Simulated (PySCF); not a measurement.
## `C1(C#N)=CC[SiH2]OC1`, C5H7NOSi

Geometry:
```tsv
atom	x (Å)	y (Å)	z (Å)
N1	3.460	1.238	0.421
C2	2.385	0.890	0.219
C3	1.071	0.455	-0.044
C4	0.013	1.178	0.352
C5	-1.383	0.768	0.077
Si6	-1.482	-1.121	0.391
O7	-0.107	-1.667	-0.275
C8	0.941	-0.866	-0.757
H9	0.182	2.085	0.919
H10	-1.601	0.932	-0.981
H11	-2.083	1.370	0.650
H12	-1.464	-1.391	1.826
H13	-2.580	-1.736	-0.343
H14	1.867	-1.441	-0.646
H15	0.777	-0.688	-1.830
```

Computed with GIAO HF/ANO-RCC-VDZP magnetisability, rotational g tensor and spin-rotation constants, non-relativistic, gas phase (PySCF 2.14.0). Geometry: GFN2-xTB.

**Question.** Give the nuclear spin-rotation constants along the inertial axes (H = +C I·J) beside the isotropic shieldings.

**Answer.** Rotational constants 3.9862, 1.1698, 0.9732 GHz. A star marks the isotopologue with that one atom substituted, in its own axes.
```csv
atom,isotope,Caa (kHz),Cbb (kHz),Ccc (kHz),mean (kHz),σ (ppm)
N1,14N,0.249,0.241,0.205,0.232,-36.1
H9,1H,-0.183,0.041,-0.090,-0.077,24.7
H10,1H,-0.460,-0.128,0.012,-0.192,30.7
H11,1H,-0.400,0.007,-0.111,-0.168,30.6
H12,1H,-0.376,-0.116,0.045,-0.149,27.9
H13,1H,0.065,-0.109,-0.064,-0.036,27.6
H14,1H,-0.304,0.018,-0.090,-0.125,27.9
H15,1H,-0.441,-0.113,0.051,-0.168,27.9
C2,13C*,-0.080,0.494,0.413,0.276,79.3
C3,13C*,1.788,0.296,0.138,0.741,77.2
C4,13C*,1.905,0.462,0.145,0.838,36.9
C5,13C*,0.447,0.161,0.095,0.234,185.4
Si6,29Si*,-2.017,-0.555,-0.468,-1.013,474.1
O7,17O*,-0.353,-0.019,0.000,-0.124,354.7
C8,13C*,0.620,0.246,0.189,0.352,137.8
```
For the geometry as given, no vibrational averaging.

Run time: the PySCF run behind this (15 atoms in its input) took 51 s on one thread of Arm Neoverse N1, with a peak memory of 0.79 GiB. The host was shared, so the time is rough.
